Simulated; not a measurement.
All-electron atom: Pr in [Xe] 4f3 6s2. Calculated with a radial shooting solver on a logarithmic mesh with Libxc functionals: scalar-relativistic Kohn-Sham, LDA (Slater exchange, Perdew-Wang correlation), spin-unpolarised, spherical densities, point nucleus.

Radial electron density D(r) = 4 pi r^2 rho(r):

```
   r/bohr * D(r) (the largest magnitude, 102, reaches the edge; | marks zero)
 0.004662 |                *
 0.006319 |                       *
 0.008633 |                               *
  0.01179 |                                      *
  0.01598 |                                         *
  0.02184 |                                       *
  0.02983 |                                    *
  0.04043 |                                      *
  0.05523 |                                                *
  0.07546 |                                                      *
   0.1023 |                                               *
   0.1397 |                                       *
   0.1909 |                                              *
   0.2587 |                                        *
   0.3534 |                     *
   0.4828 |                  *
   0.6543 |                   *
   0.8939 |          *
    1.221 |     *
    1.655 |   *
    2.261 | *
    3.089 |*
    4.186 *
    5.719 *
    7.813 *
    10.59 *
    14.47 *
```

D(r) has 4 maxima, at r = 0.0168, 0.0743, 0.208, 0.580 bohr, and minima at 0.0323, 0.137, 0.425 bohr, inside which lie 1.96, 11.13, 29.13 electrons.

Time and hardware: the run behind this needed 0.11 s of wall time on one thread (processor not recorded).
